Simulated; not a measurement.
Values are calculated unless marked as measured or tabulated.
Removal energies from the livermorium ion Lv11+, [Rn] 5f14 6d5, by Delta-SCF beside the eigenvalue of the level emptied. Code: a radial shooting solver on a logarithmic mesh with Libxc functionals. Model: scalar-relativistic Kohn-Sham, BLYP, spin-polarised, spherical densities, finite nucleus; Fermi nuclear charge, rms radius of each element as measured or else 0.836 A^(1/3) + 0.57 fm. Open shells are filled with parallel spins first.

6d: final configuration [Rn] 5f14 6d4; Delta-SCF (eV) 185.24; -eigenvalue (eV) 176.41
6p: final configuration [Hg] 5f14 6p5 6d5; Delta-SCF (eV) 258.23; -eigenvalue (eV) 248.24
5f: final configuration [Rn] 5f13 6d5; Delta-SCF (eV) 301.95; -eigenvalue (eV) 287.49
6s: final configuration [Xe] 4f14 5d10 5f14 6s1 6p6 6d5; Delta-SCF (eV) 361.40; -eigenvalue (eV) 349.83

Run times: 5 timed runs behind this took 0.33 to 0.35 s of wall time each (median 0.33 s), on one thread (processor not recorded).
